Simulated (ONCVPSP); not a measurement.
# Bk (Z = 97): ONCV pseudisation with PBEsol, scalar-relativistic reference atom.

The input file (ONCVPSP 4.0.1):

```
# ATOM AND REFERENCE CONFIGURATION
# atsym  z   nc   nv     iexc    psfile
  Bk 97.00   13    4  -116133      upf
#
#   n    l    f
    1    0    2.00
    2    0    2.00
    2    1    6.00
    3    0    2.00
    3    1    6.00
    3    2   10.00
    4    0    2.00
    4    1    6.00
    4    2   10.00
    4    3   14.00
    5    0    2.00
    5    1    6.00
    5    2   10.00
    5    3    9.00
    6    0    2.00
    6    1    6.00
    7    0    2.00
#
# PSEUDOPOTENTIAL AND OPTIMIZATION
# lmax
    3
#
#   l,   rc,      ep,       ncon, nbas, qcut
    0    2.40    0.00    4    7    4.00
    1    2.10    0.00    3    6    7.80
    2    2.30    0.08    5    9    4.40
    3    1.60    0.00    4    9   11.80
#
# LOCAL POTENTIAL
# lloc, lpopt,  rc(5),   dvloc0
    4    5    1.40    0.00
#
# VANDERBILT-KLEINMAN-BYLANDER PROJECTORs
# l, nproj, debl
    0    2    1.40
    1    3    1.50
    2    3    1.40
    3    1    1.10
#
# MODEL CORE CHARGE
# icmod, fcfact, rcfact
    3    1.75    1.70
#
# LOG DERIVATIVE ANALYSIS
# epsh1, epsh2, depsh
   -4.00    5.00    0.02
#
# OUTPUT GRID
# rlmax, drl
    6.00    0.01
#
# TEST CONFIGURATIONS
# ncnf
    4
# nvcnf
#   n    l    f
    4
    5    3    9.00
    6    0    2.00
    6    1    6.00
    7    0    1.00
#
    4
    5    3    9.00
    6    0    2.00
    6    1    6.00
    7    0    0.00
#
    4
    5    3    8.00
    6    0    2.00
    6    1    6.00
    7    0    0.00
#
    5
    5    3    9.00
    6    0    2.00
    6    1    6.00
    7    0    0.00
    7    1    2.00
#
```

Command:

```bash
oncvpsp.x < Bk.dat > Bk.out
```

Output (shortened: citation, most of the input echo, consistency checks and plot data are left out):

```
ONCVPSP  (Optimized Norm-Conservinng Vanderbilt PSeudopotential)
scalar-relativistic version 4.0.1

#   n    l    f        energy (Ha)
    1    0    2.00    -4.8630459E+03
    2    0    2.00    -9.2813088E+02
    2    1    6.00    -7.5468691E+02
    3    0    2.00    -2.3823758E+02
    3    1    6.00    -1.9074426E+02
    3    2   10.00    -1.5314753E+02
    4    0    2.00    -6.2515649E+01
    4    1    6.00    -4.7053528E+01
    4    2   10.00    -3.2751125E+01
    4    3   14.00    -1.8009087E+01
    5    0    2.00    -1.4174704E+01
    5    1    6.00    -9.2705427E+00
    5    2   10.00    -4.4589387E+00
    5    3    9.00    -1.3239680E-01
    6    0    2.00    -2.0041028E+00
    6    1    6.00    -8.7402846E-01
    7    0    2.00    -1.4585076E-01

Reference configufation results
  iterations    33
  all-electron total energy (Ha)   -3.20698735D+04

Begin loop to  construct optimized pseudo wave functions
and semi-local pseudopoentials for all angular momenta

Calculating optimized projector #   1

 for l=   0

    Fraction of norm inside rc  0.982234
    Optimizing pswf for qcut=   4.01 a_B^-1,  ecut=   8.03 Ha
    Residual kinetic energy error=  1.18D-04 Ha

    Energy error per electron        Cutoff
         Ha          eV             Ha
         0.01000     0.27211        2.88
         0.00100     0.02721        4.28
         0.00010     0.00272        9.03
         0.00001     0.00027       21.79

Calculating optimized projector #   2

 for l=   0

    Fraction of norm inside rc  0.100257
    Optimizing pswf for qcut=   4.01 a_B^-1,  ecut=   8.03 Ha
    Residual kinetic energy error=  3.04D-04 Ha

    Energy error per electron        Cutoff
         Ha          eV             Ha
         0.01000     0.27211        2.41
         0.00100     0.02721        6.26
         0.00010     0.00272       13.81
         0.00001     0.00027       28.16

   Wellstate for l =  1  n =  7
     eigenvalue =   0.6260
     asymptotic potential =   1.1260
     half-point radius =  3.3084

   Wellstate for l =  1  n =  8
     eigenvalue =   2.1260
     asymptotic potential =   2.6260
     half-point radius =  3.6498

Calculating optimized projector #   1

 for l=   1

    Fraction of norm inside rc  0.792064
    Optimizing pswf for qcut=   7.81 a_B^-1,  ecut=  30.50 Ha
    Residual kinetic energy error=  7.40D-08 Ha

    Energy error per electron        Cutoff
         Ha          eV             Ha
         0.01000     0.27211       12.16
         0.00100     0.02721       16.59
         0.00010     0.00272       20.02
         0.00001     0.00027       22.69

Calculating optimized projector #   2

 for l=   1

    Fraction of norm inside rc  0.156517
    Optimizing pswf for qcut=   7.81 a_B^-1,  ecut=  30.50 Ha
    Residual kinetic energy error=  3.99D-08 Ha

    Energy error per electron        Cutoff
         Ha          eV             Ha
         0.01000     0.27211       12.17
         0.00100     0.02721       17.06
         0.00010     0.00272       20.62
         0.00001     0.00027       23.39

Calculating optimized projector #   3

 for l=   1

    Fraction of norm inside rc  0.134462
    Optimizing pswf for qcut=   7.81 a_B^-1,  ecut=  30.50 Ha
    Residual kinetic energy error=  1.90D-08 Ha

    Energy error per electron        Cutoff
         Ha          eV             Ha
         0.01000     0.27211       13.66
         0.00100     0.02721       18.55
         0.00010     0.00272       21.97
         0.00001     0.00027       24.75

WARNING wellstate: moderately localized bound state found for n= 6 l=  2
WARNING scattering state with energy  0.05000000
WARNING will be used for the first projector

   Wellstate for l =  2  n =  6
     eigenvalue =   0.0500
     asymptotic potential =   0.5500
     half-point radius =  3.9825

   Wellstate for l =  2  n =  8
     eigenvalue =   1.4500
     asymptotic potential =   1.9500
     half-point radius =  5.2485

   Wellstate for l =  2  n =  8
     eigenvalue =   2.8500
     asymptotic potential =   3.3500
     half-point radius =  3.7793

Calculating optimized projector #   1

 for l=   2

    Fraction of norm inside rc  0.447449
    Optimizing pswf for qcut=   4.40 a_B^-1,  ecut=   9.66 Ha
    Residual kinetic energy error=  1.41D-04 Ha

    Energy error per electron        Cutoff
         Ha          eV             Ha
         0.01000     0.27211        4.28
         0.00100     0.02721        5.84
         0.00010     0.00272       11.71
         0.00001     0.00027       49.42

Calculating optimized projector #   2

 for l=   2

    Fraction of norm inside rc  0.127883
    Optimizing pswf for qcut=   4.40 a_B^-1,  ecut=   9.66 Ha
    Residual kinetic energy error=  2.07D-04 Ha

    Energy error per electron        Cutoff
         Ha          eV             Ha
         0.01000     0.27211        4.93
         0.00100     0.02721        6.62
         0.00010     0.00272       12.13
         0.00001     0.00027       44.60

Calculating optimized projector #   3

 for l=   2

    Fraction of norm inside rc  0.163814
    Optimizing pswf for qcut=   4.40 a_B^-1,  ecut=   9.66 Ha
    Residual kinetic energy error=  1.48D-03 Ha

    Energy error per electron        Cutoff
         Ha          eV             Ha
         0.01000     0.27211        6.64
         0.00100     0.02721       16.10
         0.00010     0.00272       72.02
         0.00001     0.00027       85.67

Calculating optimized projector #   1

 for l=   3

    Fraction of norm inside rc  0.784473
    Optimizing pswf for qcut=  11.80 a_B^-1,  ecut=  69.64 Ha
    Residual kinetic energy error=  5.09D-07 Ha

    Energy error per electron        Cutoff
         Ha          eV             Ha
         0.01000     0.27211       42.82
         0.00100     0.02721       50.68
         0.00010     0.00272       56.88
         0.00001     0.00027       61.96

Construct Vanderbilt / Kleinmman-Bylander projectors

B matrix Hermiticity error, ll=   0
   1   2    1.9592E-04

  Orthonormal projector coefficients  9.4991E+00  1.4373E+00

B matrix Hermiticity error, ll=   1
   1   2    2.2428E-04
   1   3   -3.9240E-04
   2   3    1.3925E-04

  Orthonormal projector coefficients  1.1455E+01  1.9173E+00  1.1768E-01

B matrix Hermiticity error, ll=   2
   1   2   -1.0424E-04
   1   3   -2.3664E-04
   2   3   -1.0814E-04

  Orthonormal projector coefficients  1.2134E+01  4.4065E+00  5.4854E-01

Model core correction analysis
  based on d2Exc/dn_idn_j

d2excae - all-electron derivatives

   -1.459519D-02   -1.450756D-02   -1.106598D-02   -2.175623D-03
   -1.450741D-02   -2.089471D-02   -1.651138D-02   -1.187823D-03
   -1.106580D-02   -1.651133D-02   -1.882594D-02   -3.319393D-03
   -2.175074D-03   -1.187693D-03   -3.318678D-03   -2.624092D-02

d2excps - pseudofunction derivatives with no core correction

   -2.641774D-02   -2.361385D-02   -1.479858D-02   -2.710810D-03
   -2.361314D-02   -3.091539D-02   -1.591203D-02   -2.187099D-03
   -1.479851D-02   -1.591195D-02   -2.004497D-02   -3.306676D-03
   -2.710285D-03   -2.187393D-03   -3.305957D-03   -2.632435D-02

rms 2nd derivative error    5.236134E-03

rmatch, rhocmatch    0.9979   13.1091

Teter function model core charge with specified parameters

d2excps - pseudofunction derivatives with core correction

   -1.922343D-02   -1.746439D-02   -1.196638D-02   -2.377147D-03
   -1.746441D-02   -1.848629D-02   -1.296735D-02   -1.322170D-03
   -1.196627D-02   -1.296723D-02   -1.735830D-02   -3.252933D-03
   -2.376604D-03   -1.322041D-03   -3.252225D-03   -2.624351D-02

rms 2nd derivative error    2.146658E-03

Pseudoatom total energy -111.455116

Diagnostic tests using Vanderbilt-Kleinman-Bylander pseudopotentials
  1 or more projectors used as specified by nproj input data

   l    rcore       rmatch      e in        delta e   norm test  slope test

   0   2.4043196   2.4773200  -2.0041028   0.0000007   1.0001409   1.0001269
   0   2.4043196   2.4773200  -0.1458508   0.0000009   1.0000034   0.9999971

   1   2.1078351   2.1718335  -0.8740285  -0.0000030   1.0001172   1.0001252
   1   2.1078351   2.1718335   0.6259715   0.0000118   1.0002956   1.0002956
   1   2.1078351   2.1718335   2.1259715   0.0000572   1.0003079   1.0003079

   2   2.3057188   2.3757254   0.0500000   0.0000024   1.0001016   1.0001016
   2   2.3057188   2.3757254   1.4500000   0.0000021   1.0002359   1.0002359
   2   2.3057188   2.3757254   2.8500000   0.0000502   1.0002862   1.0002862

   3   1.6007721   1.6493750  -0.1323968   0.0000019   1.0000025   0.9999999

 Testing for bound ghosts
   n   l    E NL Schr. Eq   E Basis Diag.   E Cutoff

   1   0       -2.004102       -2.004099     33.14
       0                       -0.431230     33.14  WARNING - GHOST(-)
   2   0       -0.145850       -0.131547     33.14

   2   1       -0.874031       -0.874004     50.21

   3   2       -0.033767       -0.016694    104.06

   4   3       -0.132395       -0.130559    151.82

 Testing for highly-localized positive-energy ghosts
       l    <radius>/rc     E Basis Diag.   E Cutoff

       1        0.357539        7.843840     50.21  WARNING - GHOST(+)

       2        0.857001        7.197006    104.06  WARNING - GHOST(+)

Test configuration 0

   n   l     f        eae           eps        diff
   1   0  2.0000-4863.04593273
   2   0  2.0000 -928.13087571
   2   1  6.0000 -754.68691061
   3   0  2.0000 -238.23758362
   3   1  6.0000 -190.74426359
   3   2 10.0000 -153.14753099
   4   0  2.0000  -62.51564918
   4   1  6.0000  -47.05352846
   4   2 10.0000  -32.75112532
   4   3 14.0000  -18.00908729
   5   0  2.0000  -14.17470421
   5   1  6.0000   -9.27054267
   5   2 10.0000   -4.45893868
   5   3  9.0000   -0.13239680   -0.13239492    1.88D-06
   6   0  2.0000   -2.00410283   -2.00410218    6.54D-07
   6   1  6.0000   -0.87402846   -0.87403143   -2.97D-06
   7   0  2.0000   -0.14585076   -0.14584984    9.19D-07

    Total energies and differences
      AE_ref= -3.20698735D+04  AE_tst= -3.20698735D+04  dif=  0.00D+00
      PS_ref= -1.11455116D+02  PS_tst= -1.11455116D+02  dif= -4.26D-14
      PSP excitation error=  4.26D-14

Test configuration 1

   n   l     f        eae           eps        diff
   1   0  2.0000-4863.28594685
   2   0  2.0000 -928.36991414
   2   1  6.0000 -754.92597204
   3   0  2.0000 -238.47575272
   3   1  6.0000 -190.98242866
   3   2 10.0000 -153.38572289
   4   0  2.0000  -62.75395803
   4   1  6.0000  -47.29185986
   4   2 10.0000  -32.98944944
   4   3 14.0000  -18.24731779
   5   0  2.0000  -14.41312636
   5   1  6.0000   -9.50918039
   5   2 10.0000   -4.69800335
   5   3  9.0000   -0.37219508   -0.37252303   -3.28D-04
   6   0  2.0000   -2.24589197   -2.24568302    2.09D-04
   6   1  6.0000   -1.11556617   -1.11529838    2.68D-04
   7   0  1.0000   -0.33964511   -0.33965613   -1.10D-05

    Total energies and differences
      AE_ref= -3.20698735D+04  AE_tst= -3.20696328D+04  dif=  2.41D-01
      PS_ref= -1.11455116D+02  PS_tst= -1.11214251D+02  dif=  2.41D-01
      PSP excitation error= -1.92D-04

Test configuration 2

   n   l     f        eae           eps        diff
   1   0  2.0000-4863.56305413
   2   0  2.0000 -928.64550318
   2   1  6.0000 -755.20158808
   3   0  2.0000 -238.75003194
   3   1  6.0000 -191.25669980
   3   2 10.0000 -153.66003479
   4   0  2.0000  -63.02842844
   4   1  6.0000  -47.56635769
   4   2 10.0000  -33.26393276
   4   3 14.0000  -18.52166222
   5   0  2.0000  -14.68768536
   5   1  6.0000   -9.78402033
   5   2 10.0000   -4.97339426
   5   3  9.0000   -0.64782647   -0.64867764   -8.51D-04
   6   0  2.0000   -2.52446345   -2.52407326    3.90D-04
   6   1  6.0000   -1.39204356   -1.39133653    7.07D-04

    Total energies and differences
      AE_ref= -3.20698735D+04  AE_tst= -3.20691883D+04  dif=  6.85D-01
      PS_ref= -1.11455116D+02  PS_tst= -1.10769391D+02  dif=  6.86D-01
      PSP excitation error= -5.44D-04

Test configuration 3

psatom: WARNING lschvkbb convergence error n,l,iter=   4   3   5
ea(ii),et,emin,emax -1.590456E-01 -1.749502E-01 -1.749502E-01 -1.749502E-01
run_config: WARNING for fully non-local PS atom, stg. 1
 WARNING no output for configuration 4

Test configuration 4

   n   l     f        eae           eps        diff
   1   0  2.0000-4863.16691470
   2   0  2.0000 -928.25060536
   2   1  6.0000 -754.80662632
   3   0  2.0000 -238.35626812
   3   1  6.0000 -190.86293971
   3   2 10.0000 -153.26624488
   4   0  2.0000  -62.63465539
   4   1  6.0000  -47.17257211
   4   2 10.0000  -32.87016319
   4   3 14.0000  -18.12799569
   5   0  2.0000  -14.29401189
   5   1  6.0000   -9.39016510
   5   2 10.0000   -4.57919066
   5   3  9.0000   -0.25367094   -0.25449521   -8.24D-04
   6   0  2.0000   -2.12884876   -2.12896845   -1.20D-04
   6   1  6.0000   -0.99746030   -0.99669272    7.68D-04
   7   1  2.0000   -0.08277457   -0.08275989    1.47D-05

    Total energies and differences
      AE_ref= -3.20698735D+04  AE_tst= -3.20696272D+04  dif=  2.46D-01
      PS_ref= -1.11455116D+02  PS_tst= -1.11208494D+02  dif=  2.47D-01
      PSP excitation error= -3.14D-04
```

Note: ghosts flagged at negative energy: s at -11.7 eV; GHOST(+) flagged for d at 195.8 eV, p at 213.4 eV. A true bound ghost makes a file unfit for plane-wave use.

The run took about 7.2 s on one core of a shared server CPU.
